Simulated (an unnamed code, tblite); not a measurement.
Isomers of BeC₄ (singlet), found by a short tight-binding search and relaxed with PBE0-D4/def2-TZVP in the unnamed code.

The xTB rows come from tblite. LC-ωPBE has ω = 0.4 bohr⁻¹. Correlated methods freeze 4 core orbitals.

Run but left out: HF/def2-TZVPP (A: restricted singlet, unstable towards broken spin symmetry); BHLYP-D4/def2-TZVP (A: restricted singlet, unstable in another Hartree–Fock run and untested here).

A: The restricted singlet is unstable towards broken spin symmetry in Hartree–Fock (as tested in another run); at PBE-D4/def2-TZVP, r2SCAN-D4/def2-TZVP, PBE0-D4/def2-TZVP, LC-ωPBE/def2-TZVP this wasn't settled. At CCSD(T)/def2-TZVPP T1 of the charge 0 singlet is large (up to 0.029), so the single-reference result is doubtful. At CCSD(T)/def2-TZVPP the restricted singlet (for correlated methods, its reference) is unstable: a solution with broken spin symmetry lies lower. B: At CCSD(T)/def2-TZVPP T1 of the charge 0 singlet is large (up to 0.024), so the single-reference result is doubtful. At CCSD(T)/def2-TZVPP the restricted singlet (for correlated methods, its reference) is unstable: a solution with broken spin symmetry lies lower. C: The restricted singlet is unstable towards broken spin symmetry in Hartree–Fock (as tested in another run); at PBE-D4/def2-TZVP, r2SCAN-D4/def2-TZVP, PBE0-D4/def2-TZVP, LC-ωPBE/def2-TZVP this wasn't settled. At CCSD(T)/def2-TZVPP T1 of the charge 0 singlet is large (up to 0.020), so the single-reference result is doubtful. At CCSD(T)/def2-TZVPP the restricted singlet (for correlated methods, its reference) is unstable: a solution with broken spin symmetry lies lower.

Other spin states were run for one of them alone.

A:

```xyz
5

Be   -0.1307    0.4606   -1.1790
C     0.5128    0.0133    0.4253
C    -1.0731   -0.4051   -0.0103
C     1.2694    0.6525   -0.3565
C    -0.5784   -0.7212    1.1204
```

B:

| atom | x (Å) | y (Å) | z (Å) |
| --- | --- | --- | --- |
| Be1 | -0.128 | 0.914 | -0.060 |
| C2 | -0.060 | 0.304 | 1.586 |
| C3 | 0.106 | -0.705 | -0.661 |
| C4 | 0.003 | 0.103 | -1.613 |
| C5 | 0.078 | -0.616 | 0.748 |

C:

```xyz
5

Be    0.594   -2.274    1.387
C    -0.006    0.022   -0.013
C     0.268   -1.027    0.627
C    -0.566    2.167   -1.322
C    -0.290    1.112   -0.679
```

Problem. Estimate which lies lowest at each level, and how far above it the others are (kJ/mol).

Solution. 
```json
{"level": "GFN1-xTB", "A": "124.8", "B": "106.5", "C": "0.0"}
{"level": "GFN2-xTB", "A": "133.3", "B": "140.4", "C": "0.0"}
{"level": "PBE-D4/def2-TZVP", "A": "84.8", "B": "0.0", "C": "105.3"}
{"level": "r2SCAN-D4/def2-TZVP", "A": "88.8", "B": "0.0", "C": "110.2"}
{"level": "PBE0-D4/def2-TZVP", "A": "86.6", "B": "0.0", "C": "118.8"}
{"level": "LC-ωPBE/def2-TZVP", "A": "89.3", "B": "0.0", "C": "163.6"}
{"level": "MP2/def2-TZVPP", "A": "98.1", "B": "0.0", "C": "130.0"}
{"level": "CCSD/def2-TZVPP", "A": "97.1", "B": "0.0", "C": "149.3"}
{"level": "CCSD(T)/def2-TZVPP", "A": "92.9", "B": "0.0", "C": "142.0"}
```
Point groups (tolerance 0.1 Å): A Cs, B C2v, C C∞v. Lower isomers may exist.

Wall time of the runs with 5 atoms in the input: PBE-D4/def2-TZVP single point in the unnamed code (3 runs), 0.8 to 1.4 s each on 4 threads; LC-wPBE/def2-TZVP single point in the unnamed code (3 runs), 1 to 1.1 s each on 4 threads; PBE0-D4/def2-TZVP single point in the unnamed code (3 runs), 1 to 1.4 s each on 4 threads; r2SCAN-D4/def2-TZVP single point in the unnamed code (3 runs), 1.7 to 1.9 s each on 4 threads; CCSD(T)/def2-TZVPP single point in the unnamed code (3 runs), 9 to 11 s each on 4 threads. They ran on Arm Neoverse V1. The hosts were shared, so the times are rough. The unnamed code was a development build.
